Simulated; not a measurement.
Reactions of `CO[SiH](F)[O][GeH3]`.

Calculated with an electronic-structure code (gas phase, PBE0-D4/def2-TZVP geometries, no zero-point term in ΔE). CCSD(T)/CBS is the MP2 limit (def2-TZVPP, def2-QZVPP) plus CCSD(T) − MP2 in def2-TZVPP, frozen cores. This one scheme is used for every species. Double bonds are as drawn, so ΔE can hold a change between cis and trans. For Ge outer-core shells are correlated without core-valence functions, which leaves a few kJ/mol of doubt a bond. Scalar relativity is left out up to krypton. Each species was taken in one conformer, which may not be the lowest.

```tsv
reaction	CCSD/CBS(def2) (kJ/mol)	CCSD(T)/CBS(def2) (kJ/mol)
`CO[SiH](F)[O][GeH3]` + `[SiH3]S[SiH2]Cl` → `CO[SiH](F)S[SiH2]Cl` + `[SiH3][O][GeH3]`	32	32
`CO[SiH](F)[O][GeH3]` + CH₃OH → `C[O][GeH3]` + `CO[SiH](O)F`	20	19
`CO[SiH](F)[O][GeH3]` + `C=C` → `C=C[SiH](F)OC` + `[OH][GeH3]`	138	134
`CO[SiH](F)[O][GeH3]` + `[SiH3][SiH2][SiH3]` → `[SiH3][SiH2][GeH3]` + `CO[SiH](F)O[SiH3]`	-83	-81
`CO[SiH](F)[O][GeH3]` + `C[O][ZnH]` → `F[SiH2][O][GeH3]` + `C[O][Zn][O]C`	106	105
`CO[SiH](F)[O][GeH3]` + `F/C=C/[SiH3]` → `F/C=[CH]/[GeH3]` + `CO[SiH](F)O[SiH3]`	-53	-51
`CO[SiH](F)[O][GeH3]` + BH₃ → `B[SiH](F)OC` + `[OH][GeH3]`	170	168
`CO[SiH](F)[O][GeH3]` + `NCS` → `NC[S][GeH3]` + `CO[SiH](O)F`	-13	-16
`CO[SiH](F)[O][GeH3]` → `F[SiH2][O][GeH3]` + `C=O`	233	232
`CO[SiH](F)[O][GeH3]` + `CS[SiH](F)Cl` → `F[SiH](Cl)[S][GeH3]` + `CO[SiH](F)OC`	34	34
```

Largest T1 diagnostic: 0.017, for `C[O][ZnH]`.

Wall times of runs on species here (4 to 13 atoms): PBE0-D4/def2-TZVPP single point (26 runs), 0.35 to 8.5 s each on 2 to 4 threads, plus one NVIDIA H100 GPU for 5 of the runs; PBE0-D4/def2-TZVP vibrational analysis (20 runs), 3.5 s to 3 min each on 2 to 4 threads, plus one NVIDIA H100 GPU for one of the runs. They ran on various AMD EPYC, Arm Neoverse and Intel Xeon processors (where recorded). Some hosts and some GPUs were shared, so the times are rough. The program was a development build.
